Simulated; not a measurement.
An input meant for the cluster Cs3H4⁻ (charge -1, singlet; atoms displaced at random, 0.08 Å in each coordinate).

```yaml
crystal:
  periodic: [false, false, false]
  atoms:
    - {symbol: Cs, position_ang: [-0.624123, -1.045896, -2.101311]}
    - {symbol: Cs, position_ang: [-0.172551, 2.402700, 0.283676]}
    - {symbol: Cs, position_ang: [0.464832, -1.423106, 1.933048]}
    - {symbol: H, position_ang: [0.901600, -2.755471, -0.495714]}
    - {symbol: H, position_ang: [-1.767219, -0.018580, 0.360560]}
    - {symbol: H, position_ang: [0.078344, 1.681796, -2.541650]}
    - {symbol: H, position_ang: [-0.574123, -0.995896, -2.051311]}
basis:
  gaussian: {orbitals: def2-mTZVPP, final_grid: {core_spheres: 5, valence_spheres: 4, degree: 11}}
total_charge: -1
magnetization: {spin_polarized: true, initial_magnetization: 0}
hamiltonian: {xc: {name: PBE0}, dispersion: d3bjatm}
scf: {omitted_lower_state_checks: [starts]}
output: {forces: true}
```

```sh
$ dft run in.yaml --threads 4 --pin off --events-out ev --progress --plain --max-ram 3916MiB
```

Shortened log:

```
Functional definition: PBE0
1016 factors; integrals over basis functions are off by at most 3.4e-4 eV
mean field evaluation 1: about -326.6890 eV, gradient 1.9e1 eV
mean field evaluation 2: about -314.5431 eV, gradient 3.5e1 eV
mean field evaluation 4: about -327.3007 eV, gradient 1.2e1 eV
mean field evaluation 8: about -330.5599 eV, gradient 3.1e0 eV
mean field evaluation 16: about -330.8788 eV, gradient 1.6e-2 eV
mean field evaluation 32: about -331.2100 eV, gradient 4.0e-5 eV
mean field -331.21003266 eV, -12.1717441980 hartree, gradient 1.8e-5 eV, S^2 0.994362; 0 other end points of the search recorded, 0 dependent functions left out
reference -331.21007088 eV, -12.1717456026 hartree; 16, 16 occupied and 91, 91 virtual orbitals, 1016 factors
Total energy: -331.33332453 eV, -12.1762750906 hartree
Atom 0 at    -0.624123    -1.045896    -2.101311 Å, force -9984.282072 -9976.000429 -9974.757921 eV/Å
Atom 1 at    -0.172551     2.402700     0.283676 Å, force    -0.207495     0.185376    -0.144474 eV/Å
Atom 2 at     0.464832    -1.423106     1.933048 Å, force    -0.057492    -0.129580     0.130049 eV/Å
Atom 3 at     0.901600    -2.755471    -0.495714 Å, force    -0.334712     0.476939    -0.285784 eV/Å
Atom 4 at    -1.767219    -0.018580     0.360560 Å, force     0.447932    -0.230865    -0.410344 eV/Å
Atom 5 at     0.078344     1.681796    -2.541650 Å, force    -0.119080    -0.732260     0.361353 eV/Å
Atom 6 at    -0.574123    -0.995896    -2.051311 Å, force  9984.552918  9976.430821  9975.107122 eV/Å
Dipole moment:     0.065651     0.560543     1.211069 e Å
Checks for a lower state left out: starts
```

Something in this input is off. What?

One atom was put on top of another. Self-consistency was reached. The result belongs to that input, not to the species as meant. The highest occupied level of an anion often lies above zero with these methods, and sets without diffuse functions describe the outer electron poorly. The unrestricted singlet has broken spin symmetry (⟨S²⟩ up to 0.99).

Timing: the calculation behind this (7 atoms in its input) needed 3.6 s (wall time) on 4 threads of Arm Neoverse V2. The host was shared with other jobs. The program was a development build.
